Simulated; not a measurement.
nanodot Si35H35(ethyl), monohydride site nearest the centre (charge 0, multiplicity 1)

Method: PBE0-D3(BJ)/def2-SVP // PBE-D3(BJ)/def2-SVP.

The HOMO comes out as -6.97 eV. The dipole moment is 0.235 e·Å and the LUMO is -1.77 eV. The HOMO–LUMO gap comes out as 5.20 eV and the total energy comes out as -10225.9026 Ha.

Bonds (Å): Si1–Si2 2.353, Si1–Si3 2.348, Si1–Si4 2.349, Si1–Si5 2.350, Si2–Si6 2.359, Si2–Si8 2.358, Si2–Si11 2.354, Si3–Si7 2.355, Si3–Si9 2.355, Si3–Si12 2.355, Si4–Si10 2.352, Si4–Si14 2.354, Si4–Si15 2.354, Si5–Si13 2.353, Si5–Si16 2.354, Si5–Si17 2.355, Si6–Si18 2.358, Si6–Si20 2.358, Si6–C71 1.918, Si7–Si18 2.361, Si7–Si21 2.357, Si7–H36 1.513, Si8–Si19 2.356, Si8–Si22 2.356, Si8–H37 1.512, Si9–Si19 2.357, Si9–Si23 2.357, Si9–H38 1.512, Si10–Si20 2.349, Si10–Si21 2.355, Si10–H39 1.512, Si11–Si24 2.357, Si11–Si25 2.356, Si11–H40 1.513, Si12–Si26 2.356, Si12–Si27 2.356, Si12–H41 1.512, Si13–Si22 2.353, Si13–Si23 2.356, Si13–H42 1.512, Si14–Si24 2.357, Si14–Si28 2.356, Si14–H43 1.512, Si15–Si26 2.357, Si15–Si29 2.356, Si15–H44 1.512, Si16–Si25 2.357, Si16–Si28 2.356, Si16–H45 1.512, Si17–Si27 2.357, Si17–Si29 2.355, Si17–H46 1.512, Si18–Si30 2.360, Si18–H47 1.514, Si19–Si30 2.357, Si19–H48 1.512, Si20–Si31 2.357, Si20–H49 1.514, Si21–Si32 2.356, Si21–H50 1.512, Si22–Si33 2.356, Si22–H51 1.512, Si23–Si34 2.356, Si23–H52 1.512, Si24–Si31 2.356, Si24–H53 1.512, Si25–Si33 2.357, Si25–H54 1.512, Si26–Si32 2.356, Si26–H55 1.512, Si27–Si34 2.356, Si27–H56 1.512, Si28–Si35 2.357, Si28–H57 1.512, Si29–Si35 2.357, Si29–H58 1.512, Si30–H59 1.510, Si30–H60 1.509, Si31–H61 1.509, Si31–H62 1.511, Si32–H63 1.510, Si32–H64 1.509, Si33–H65 1.509, Si33–H66 1.510, Si34–H67 1.509, Si34–H68 1.509, Si35–H69 1.510, Si35–H70 1.510, C71–C72 1.531, C71–H73 1.113, C71–H74 1.113, C72–H75 1.110, C72–H76 1.109, C72–H77 1.110. Bond angles (°): Si2–Si1–Si3 109.4, Si2–Si1–Si4 110.0, Si2–Si1–Si5 110.1, Si3–Si1–Si4 109.3, Si3–Si1–Si5 109.3, Si4–Si1–Si5 108.8, Si1–Si2–Si6 110.3, Si1–Si2–Si8 108.3, Si1–Si2–Si11 108.7, Si6–Si2–Si8 111.1, Si6–Si2–Si11 109.0, Si8–Si2–Si11 109.4, Si1–Si3–Si7 108.8, Si1–Si3–Si9 109.3, Si1–Si3–Si12 109.5, Si7–Si3–Si9 110.0, Si7–Si3–Si12 110.0, Si9–Si3–Si12 109.2, Si1–Si4–Si10 109.5, Si1–Si4–Si14 109.3, Si1–Si4–Si15 109.9, Si10–Si4–Si14 109.5, Si10–Si4–Si15 108.9, Si14–Si4–Si15 109.7, Si1–Si5–Si13 109.8, Si1–Si5–Si16 109.4, Si1–Si5–Si17 109.8, Si13–Si5–Si16 109.5, Si13–Si5–Si17 108.9, Si16–Si5–Si17 109.5, Si2–Si6–Si18 107.8, Si2–Si6–Si20 109.0, Si2–Si6–C71 111.5, Si18–Si6–Si20 109.1, Si18–Si6–C71 112.9, Si20–Si6–C71 106.5, Si3–Si7–Si18 109.8, Si3–Si7–Si21 109.4, Si3–Si7–H36 108.2, Si18–Si7–Si21 110.9, Si18–Si7–H36 109.1, Si21–Si7–H36 109.4, Si2–Si8–Si19 109.4, Si2–Si8–Si22 110.6, Si2–Si8–H37 109.1, Si19–Si8–Si22 110.3, Si19–Si8–H37 109.7, Si22–Si8–H37 107.8, Si3–Si9–Si19 109.3, Si3–Si9–Si23 109.9, Si3–Si9–H38 108.3, Si19–Si9–Si23 110.4, Si19–Si9–H38 109.4, Si23–Si9–H38 109.5, Si4–Si10–Si20 108.9, Si4–Si10–Si21 109.9, Si4–Si10–H39 108.4, Si20–Si10–Si21 109.3, Si20–Si10–H39 110.4, Si21–Si10–H39 109.9, Si2–Si11–Si24 109.6, Si2–Si11–Si25 110.1, Si2–Si11–H40 108.4, Si24–Si11–Si25 110.0, Si24–Si11–H40 109.4, Si25–Si11–H40 109.3, Si3–Si12–Si26 109.9, Si3–Si12–Si27 109.9, Si3–Si12–H41 108.2, Si26–Si12–Si27 109.7, Si26–Si12–H41 109.5, Si27–Si12–H41 109.5, Si5–Si13–Si22 109.2, Si5–Si13–Si23 109.7, Si5–Si13–H42 108.4, Si22–Si13–Si23 109.8, Si22–Si13–H42 110.0, Si23–Si13–H42 109.8, Si4–Si14–Si24 109.6, Si4–Si14–Si28 109.6, Si4–Si14–H43 108.4, Si24–Si14–Si28 110.2, Si24–Si14–H43 109.4, Si28–Si14–H43 109.6, Si4–Si15–Si26 109.5, Si4–Si15–Si29 109.7, Si4–Si15–H44 108.0, Si26–Si15–Si29 110.3, Si26–Si15–H44 109.6, Si29–Si15–H44 109.6, Si5–Si16–Si25 109.5, Si5–Si16–Si28 109.6, Si5–Si16–H45 108.4, Si25–Si16–Si28 110.3, Si25–Si16–H45 109.5, Si28–Si16–H45 109.6, Si5–Si17–Si27 109.6, Si5–Si17–Si29 109.9, Si5–Si17–H46 108.0, Si27–Si17–Si29 110.1, Si27–Si17–H46 109.6, Si29–Si17–H46 109.6, Si6–Si18–Si7 109.4, Si6–Si18–Si30 112.9, Si6–Si18–H47 109.4, Si7–Si18–Si30 106.9, Si7–Si18–H47 108.6, Si30–Si18–H47 109.6, Si8–Si19–Si9 108.2, Si8–Si19–Si30 112.0, Si8–Si19–H48 109.2, Si9–Si19–Si30 107.9, Si9–Si19–H48 109.1, Si30–Si19–H48 110.3, Si6–Si20–Si10 111.1, Si6–Si20–Si31 108.4, Si6–Si20–H49 108.0, Si10–Si20–Si31 110.4, Si10–Si20–H49 109.4, Si31–Si20–H49 109.5, Si7–Si21–Si10 108.5, Si7–Si21–Si32 110.4, Si7–Si21–H50 109.1, Si10–Si21–Si32 109.6, Si10–Si21–H50 109.0, Si32–Si21–H50 110.2, Si8–Si22–Si13 108.8, Si8–Si22–Si33 109.3, Si8–Si22–H51 108.8, Si13–Si22–Si33 110.3, Si13–Si22–H51 109.4, Si33–Si22–H51 110.1, Si9–Si23–Si13 108.6, Si9–Si23–Si34 110.0, Si9–Si23–H52 108.9, Si13–Si23–Si34 109.8, Si13–Si23–H52 109.1, Si34–Si23–H52 110.3, Si11–Si24–Si14 108.7, Si11–Si24–Si31 110.1, Si11–Si24–H53 109.1, Si14–Si24–Si31 109.6, Si14–Si24–H53 109.0, Si31–Si24–H53 110.3, Si11–Si25–Si16 108.7, Si11–Si25–Si33 110.1, Si11–Si25–H54 109.1, Si16–Si25–Si33 109.7, Si16–Si25–H54 109.1, Si33–Si25–H54 110.1, Si12–Si26–Si15 108.5, Si12–Si26–Si32 109.4, Si12–Si26–H55 109.1, Si15–Si26–Si32 110.4, Si15–Si26–H55 109.1, Si32–Si26–H55 110.3, Si12–Si27–Si17 108.5, Si12–Si27–Si34 110.0, Si12–Si27–H56 109.0, Si17–Si27–Si34 110.0, Si17–Si27–H56 109.1, Si34–Si27–H56 110.3, Si14–Si28–Si16 108.4, Si14–Si28–Si35 109.9, Si14–Si28–H57 109.2, Si16–Si28–Si35 110.0, Si16–Si28–H57 109.1, Si35–Si28–H57 110.1, Si15–Si29–Si17 108.2, Si15–Si29–Si35 109.9, Si15–Si29–H58 109.4, Si17–Si29–Si35 109.9, Si17–Si29–H58 109.3, Si35–Si29–H58 110.2, Si18–Si30–Si19 109.3, Si18–Si30–H59 109.1, Si18–Si30–H60 111.4, Si19–Si30–H59 108.6, Si19–Si30–H60 110.6, H59–Si30–H60 107.8, Si20–Si31–Si24 108.8, Si20–Si31–H61 110.5, Si20–Si31–H62 109.9, Si24–Si31–H61 109.9, Si24–Si31–H62 109.8, H61–Si31–H62 108.0, Si21–Si32–Si26 108.9, Si21–Si32–H63 109.8, Si21–Si32–H64 110.2, Si26–Si32–H63 110.0, Si26–Si32–H64 109.7, H63–Si32–H64 108.3, Si22–Si33–Si25 109.0, Si22–Si33–H65 110.1, Si22–Si33–H66 109.7, Si25–Si33–H65 109.9, Si25–Si33–H66 109.9, H65–Si33–H66 108.3, Si23–Si34–Si27 108.7, Si23–Si34–H67 109.9, Si23–Si34–H68 110.0, Si27–Si34–H67 110.0, Si27–Si34–H68 109.9, H67–Si34–H68 108.3, Si28–Si35–Si29 109.1, Si28–Si35–H69 109.8, Si28–Si35–H70 109.8, Si29–Si35–H69 109.9, Si29–Si35–H70 109.9, H69–Si35–H70 108.3, Si6–C71–C72 116.1, Si6–C71–H73 106.1, Si6–C71–H74 106.0, C72–C71–H73 111.1, C72–C71–H74 111.0, H73–C71–H74 105.9, C71–C72–H75 111.3, C71–C72–H76 111.7, C71–C72–H77 111.6, H75–C72–H76 107.4, H75–C72–H77 107.4, H76–C72–H77 107.1.
